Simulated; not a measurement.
Values are calculated unless marked as measured or tabulated.
Species: the protactinium ion Pa45+. Configuration: [Kr] 4d10.

Code: a radial shooting solver on a logarithmic mesh with Libxc functionals. Model: scalar-relativistic Kohn-Sham, PBE, spin-polarised, spherical densities, finite nucleus; Fermi nuclear charge, rms radius 5.6995 fm.

Energy parts (eV):
total: -704626.23
kinetic: 829763.24
electron-nucleus: -1683127.55
Hartree: 159034.09
exchange-correlation: -10296.00

Orbitals (lengths in bohr, moments of r in powers of bohr; <r^-3> diverges for s and p1/2):
[
 {"orbital": "1s", "occ.": "2", "eigenvalue (eV)": "-114924.5", "<r>": "0.01388", "<r^-3>": "-"},
 {"orbital": "2s", "occ.": "2", "eigenvalue (eV)": "-23060.80", "<r>": "0.05828", "<r^-3>": "-"},
 {"orbital": "2p", "occ.": "6", "eigenvalue (eV)": "-19580.14", "<r>": "0.05413", "<r^-3>": "45330"},
 {"orbital": "3s", "occ.": "2", "eigenvalue (eV)": "-7304.281", "<r>": "0.1494", "<r^-3>": "-"},
 {"orbital": "3p", "occ.": "6", "eigenvalue (eV)": "-6330.489", "<r>": "0.1530", "<r^-3>": "11140"},
 {"orbital": "3d", "occ.": "10", "eigenvalue (eV)": "-5480.850", "<r>": "0.1389", "<r^-3>": "1248"},
 {"orbital": "4s", "occ.": "2", "eigenvalue (eV)": "-3154.139", "<r>": "0.3069", "<r^-3>": "-"},
 {"orbital": "4p", "occ.": "6", "eigenvalue (eV)": "-2807.622", "<r>": "0.3231", "<r^-3>": "3495"},
 {"orbital": "4d", "occ.": "10", "eigenvalue (eV)": "-2473.677", "<r>": "0.3237", "<r^-3>": "381.1"},
 {"orbital": "4f", "occ.": "0", "eigenvalue (eV)": "-2159.887", "<r>": "0.2997", "<r^-3>": "94.18"},
 {"orbital": "5s", "occ.": "0", "eigenvalue (eV)": "-1733.661", "<r>": "0.5412", "<r^-3>": "-"},
 {"orbital": "5p", "occ.": "0", "eigenvalue (eV)": "-1584.010", "<r>": "0.5712", "<r^-3>": "1426"}
]

The highest occupied level is 4d at -2473.7 eV. For comparison, the ionisation energy in NIST's Atomic Spectra Database is 2483 eV (theoretical). In exact Kohn-Sham theory the highest level is minus the ionisation energy, but local and semilocal functionals leave it too shallow, through self-interaction and a potential that decays too fast; potentials with the right tail come closer. Summed over all electrons, <r^2> = 2.588 bohr^2, which gives a Langevin (diamagnetic) susceptibility term of -2.05 x 10^-6 cm^3/mol.

Beside tabulated values, note that scalar-relativistic runs lack spin-orbit coupling.

Cost: the run behind this needed 0.19 s (wall time) on one thread (processor not recorded).
